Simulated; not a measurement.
`C[O][Sn]([F])([F])[O]C` and `C[O][Sn]([NH2])([F])[F]` differ in one atom or group.

PBE0-D4/def2-TZVP geometries, multiplicity 1. Each molecule was computed in one conformer, which needn't be the lowest.

Elements past krypton have def2 core potentials. Outer-core shells of Sn are correlated without core-valence functions. Spin–orbit coupling is left out.

```tsv
property	`C[O][Sn]([F])([F])[O]C`
size of the dipole moment (PBE/def2-TZVPP) / D	2.63
size of the dipole moment (ωB97M-V/def2-TZVPP) / D	2.65
vertical ionisation energy (CCSD(T)/def2-TZVPP) / eV	11.02
LUMO energy (ωB97M-V/def2-TZVPP) / eV	-0.23
HOMO energy (PBE0/def2-TZVPP) / eV	-8.60
zero-point energy (PBE0-D4/def2-TZVP) / kJ/mol	229.0
```

Task: What does the change do to each property? (Best estimate.)

Result: Computed: 
| property | `C[O][Sn]([NH2])([F])[F]` | shift |
| --- | --- | --- |
| size of the dipole moment (PBE/def2-TZVPP) / D | 2.07 | -0.56 |
| size of the dipole moment (ωB97M-V/def2-TZVPP) / D | 2.08 | -0.57 |
| vertical ionisation energy (CCSD(T)/def2-TZVPP) / eV | 10.94 | -0.08 |
| LUMO energy (ωB97M-V/def2-TZVPP) / eV | 0.14 | 0.37 |
| HOMO energy (PBE0/def2-TZVPP) / eV | -8.48 | 0.12 |
| zero-point energy (PBE0-D4/def2-TZVP) / kJ/mol | 186.4 | -42.6 |

With PBE0 the HOMO rises by 0.12 eV and the LUMO rises by 0.46 eV, so the gap widens by about 0.34 eV. PBE moves the HOMO by 0.10 eV and ωB97M-V by 0.08 eV. The zero-point energy changes by -42.6 kJ/mol with -6 modes. Dipoles are sizes alone; their direction can turn.

Positive LUMOs are unbound, so they and the gaps depend on the basis.

Wall times of runs on species here (11 to 13 atoms): PBE0-D4/def2-TZVPP single point (2 runs), 4.5 to 5.5 s each on 2 threads, plus one NVIDIA H100 GPU for one of the runs; PBE0-D4/def2-TZVP vibrational analysis (2 runs), 98 s to 1.8 min each on one NVIDIA H100 GPU, with 2 threads. The processor was AMD EPYC 7R13 (where recorded). Some hosts and some GPUs were shared, and the program was a development build.
